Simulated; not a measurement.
Gas-phase electronic energies from the program, PBE0-D4/def2-TZVP geometries. CCSD(T)/CBS adds triple-zeta CCSD(T) − MP2 to the extrapolated MP2 energy (def2 sets, frozen cores). Functionals use def2-TZVPP. B3LYP here is the variant with VWN-RPA as its local correlation; programs differ in this. Elements past krypton have def2 core potentials. For Te outer-core shells are correlated without core-valence functions, which leaves a few kJ/mol of doubt a bond. One conformer a species, not always the lowest.

`CN[SiH](N)O` + `ClC[TeH]` → `N[SiH](O)Cl` + `CNC[TeH]`  (redistribution)

`CN[SiH](N)O`:

Z-matrix (Å, degrees):
```
C
N 1 1.443
H 1 1.095 2 111.6
H 1 1.097 2 113.0 3 -121.7
H 1 1.092 2 109.3 3 118.5
Si 2 1.698 1 126.7 3 -135.9
H 2 1.007 1 114.7 3 58.4
O 6 1.651 2 101.7 1 170.0
N 6 1.704 2 108.3 1 44.1
H 6 1.493 2 118.3 1 -72.7
H 8 0.957 6 116.0 2 157.1
H 9 1.007 6 122.5 2 54.3
H 9 1.006 6 121.3 2 -149.3
```

`ClC[TeH]`:

```xyz
6

Cl    0.227    1.389   -1.597
C    -0.118    0.032   -0.523
Te    0.605    0.499    1.452
H    -1.193   -0.119   -0.495
H     0.393   -0.847   -0.904
H     0.086   -0.954    2.067
```

`N[SiH](O)Cl`:

Cartesian coordinates in Å:
```
N 0.683 0.842 0.529
Si 0.009 -0.447 -0.351
O -1.320 -1.034 0.390
Cl -0.403 0.353 -2.201
H 1.147 1.600 0.057
H 1.013 0.719 1.472
H 0.851 -1.640 -0.560
H -1.980 -0.393 0.663
```

`CNC[TeH]`:

```xyz
11

C     0.521   -1.340    0.801
N    -0.510   -0.450    0.305
C    -0.010    0.522   -0.625
Te   -1.667    1.665   -1.403
H     0.088   -2.028    1.529
H     1.370   -0.820    1.274
H     0.915   -1.936   -0.026
H    -0.990    0.011    1.067
H     0.461    0.010   -1.465
H     0.708    1.248   -0.217
H    -0.886    3.119   -1.238
```

| level | ΔE (kcal/mol) | difference from CCSD(T)/CBS |
| --- | --- | --- |
| PBE-D4 | -13.5 | -0.8 |
| r2SCAN-D4 | -13.7 | -1.0 |
| PBE0-D4 | -13.7 | -1.0 |
| B2PLYP | -12.9 | -0.2 |
| PBE | -13.6 | -0.9 |
| r2SCAN | -13.8 | -1.1 |
| B3LYP | -12.7 | 0.0 |
| HF/def2-TZVPP | -13.6 | -0.9 |
| MP2/def2-TZVPP | -13.6 | -0.9 |
| CCSD/def2-TZVPP | -13.1 | -0.4 |
| CCSD(T)/def2-TZVPP | -13.1 | -0.4 |
| MP2/def2-QZVPP | -13.3 | -0.6 |
| SCS-MP2/def2-QZVPP | -12.6 | 0.1 |
| HF/CBS(def2) | -13.4 | -0.7 |
| MP2/CBS(def2) | -13.2 | -0.5 |
| CCSD/CBS(def2) | -12.7 | 0.0 |
| CCSD(T)/CBS | -12.7 | 0 |

Largest T1 diagnostic among the species: 0.010.

CCSD(T)/CBS has its own doubt, a few kJ/mol and more with outer-core shells, so smaller differences from it don't rank the levels.

Wall-clock times of runs on species here (6 to 13 atoms): PBE-D4/def2-TZVPP single point (4 runs), 2.3 to 3.2 s each; PBE0-D4/def2-TZVPP single point (4 runs), 2.6 to 4.1 s each; r2SCAN-D4/def2-TZVPP single point (4 runs), 4.6 to 7 s each; PBE0-D4/def2-TZVP relaxation (4 runs), 20 to 45 s each; PBE0-D4/def2-TZVP vibrational analysis (3 runs), 71 s to 2.3 min each; CCSD(T)/def2-TZVPP single point (4 runs), 51 s to 4.5 min each. They ran on 2 to 4 threads of Arm Neoverse V1 (where recorded). Some hosts were shared with other jobs. The program was a development build.
